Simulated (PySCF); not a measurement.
**Substituent chemical shifts**

Parent skeleton `[CH3:1][O:2][CH2:3][SiH2:4][SiH3:5]`; one hydrogen on atom 5 is replaced by X. Hydrogens on one atom are averaged.

[PySCF 2.14.0 with density-fitted response routines: structure optimised with GFN2-xTB; shieldings: GIAO PBE0/pcSseg-1; a single conformation; relativity neglected; equivalent nuclei averaged; no solvent]

Chemical shifts δ = σref − σ; ¹³C (186.93 ppm) and ²⁹Si (349.16 ppm) and ¹H (31.72 ppm) vs TMS; H2O for ¹⁷O (336.08 ppm), all at this level.

Parent (X = H): C1 65.4, O2 15.4, C3 63.1, Si4 -73.5, Si5 -118.7, H(C1) 3.53, H(C3) 3.32, H(Si4) 3.99, H(Si5) 3.40 ppm. Effects are Δδ = δ(X) − δ(H), positive for deshielding.

Task: Order these by the shift of O2, most shielded first.
A. X = CHCl2
B. X = OCOCH3
C. X = CHO
D. X = N(SiH3)2

Result: D (-0.5 ppm), B (+2.7 ppm), C (+7.7 ppm), A (+10.0 ppm).

Experimental scales use liquid or dissolved standards, which lie at an offset from isolated H2O (liquid H2O: subtract about 36 ppm).

Run times: 6 timed runs behind this (PBE0/pcSseg-1 NMR shielding; inputs of 15 to 23 atoms) needed 12 s to 1.8 min of wall time each (median 93 s), on one thread of Arm Neoverse N1 (where recorded). Some hosts were shared with other jobs, which can slow a run.
